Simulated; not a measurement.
**A barrier at the coupled-cluster level**

Start structure (CH5Cl2NSi, singlet), relaxed at PBE0-D4/def2-TZVP:

```tsv
atom	x (Å)	y (Å)	z (Å)
Si1	-0.1343	-1.7979	-0.1789
Cl2	1.9714	-1.5494	-0.5258
Cl3	-0.8406	-1.9082	-2.2040
H4	-1.3438	0.3796	-0.4790
N5	-0.3648	0.2060	-0.2656
C6	0.0526	0.9172	0.9508
H7	0.1727	0.5115	-1.0746
H8	1.1128	0.7276	1.1125
H9	-0.5068	0.5228	1.7990
H10	-0.1194	1.9908	0.8654
```

The step: CH₅N ([CH3][NH2]) + SiCl₂ → CH₅Cl₂NSi ([CH3][NH][SiH]([Cl])[Cl]); bonds formed: Si1–H4; dative contacts that become bonds: Si1–N5; bonds broken: H4–N5. Basis: def2-TZVPP and def2-QZVPP; cores frozen in the correlated methods. Extrapolation: Hartree–Fock as exp(−7.88 √X), correlation as X^−2.97. Energies below are by CCSD(T) at an estimated basis limit (MP2 extrapolated from triple and quadruple zeta, plus CCSD(T) − MP2 in triple zeta).

Problem. What are the electronic barrier and the energy of the step, from the start structure to the end structure? (Judge from chemistry; the value comes from the calculation.)

Solution. Computed: Barrier 1.983 eV; step energy -1.045 eV (downhill); reverse barrier, their difference, 3.028 eV. Barrier and step energy count from the start structure, the reverse barrier from the end structure.

The saddle point: One imaginary mode of 1516i cm⁻¹.
```
  pair  start (Å)  saddle (Å)  end (Å)
Si1–H4       2.51        1.61     1.47
Si1–N5       2.02        1.84     1.69
 H4–N5       1.02        1.42     2.61
```

Zero-point energy (harmonic, PBE0-D4): ZPE is 1.941 eV at the start and 1.752 eV at the saddle, so the barrier goes from 1.983 to 1.794 eV.

First-order rate constant out of the start structure at 698 K by transition-state theory, with harmonic vibrational free energies alone and no tunnelling: ΔA‡ = 1.839 eV, so k = (kB T/h) exp(−ΔA‡/kB T) ≈ 10^0 s⁻¹ (an order of magnitude at best: rotation, the number of equivalent paths and anharmonicity are left out).

The T1 diagnostic stays at or below 0.013. The restricted Hartree–Fock reference is unstable towards an unrestricted one at one or more of these structures.

Losses and insertions of silylenes and their heavier kin drive the gas-phase chemistry of silicon and germanium vapour deposition.

Labels in which every atom is bracketed show which atoms are joined, not bond orders.

For scale, one of the runs: CCSD(T)/def2-TZVPP, 258 basis functions, launched by `dft run in.yaml --threads 8 --pin off --events-out ev --progress --plain --max-ram 19148MiB`. Time: 25 s of wall clock on 8 CPU threads of an AMD EPYC 9R45; the host was shared. Peak host memory: 5.6 GiB.
